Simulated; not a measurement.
Mulliken charges of CH₆AlBO (`BO[CH2][AlH2]`) from PBE/def2-TZVPP (PBE0-D4/def2-TZVP geometry).

| atom | x (Å) | y (Å) | z (Å) | charge (e) |
| --- | --- | --- | --- | --- |
| B1 | -0.977 | 1.677 | -0.316 | 0.035 |
| O2 | -0.052 | 1.018 | 0.391 | -0.179 |
| C3 | -0.118 | -0.390 | 0.628 | -0.132 |
| Al4 | 1.340 | -1.385 | -0.266 | 0.381 |
| H5 | -1.923 | 1.087 | -0.774 | -0.038 |
| H6 | -0.811 | 2.853 | -0.465 | -0.010 |
| H7 | -1.100 | -0.780 | 0.319 | 0.068 |
| H8 | -0.066 | -0.545 | 1.712 | 0.098 |
| H9 | 2.260 | -0.669 | -1.339 | -0.111 |
| H10 | 1.528 | -2.916 | 0.113 | -0.112 |

Task: By hand: the dipole of these point charges (1 e Å = 4.8032 D).

Result: Σ q r = (0.079, -0.375, 0.094) e Å, of length 0.395 e Å = 1.90 D.

Task: How does the dipole of the full density compare? (An estimate is asked.)

Result: the program gave: (-0.010, -0.307, 0.116) e Å, 1.58 D; the point charges give 1.20 times that, at 15° from its direction.

Point charges leave out the atoms' own dipoles, such as those of lone pairs, and Mulliken's split depends on the basis, so the two needn't agree.

Wall-clock times of runs on this molecule (10 atoms): PBE0-D4/def2-TZVPP single point, 4 s; PBE0-D4/def2-TZVP relaxation, 45 s; PBE0-D4/def2-TZVP vibrational analysis, 2.4 min. They ran on 2 threads of Intel Xeon Platinum 8259CL. The hosts were shared, so the times are rough. The program was a development build.
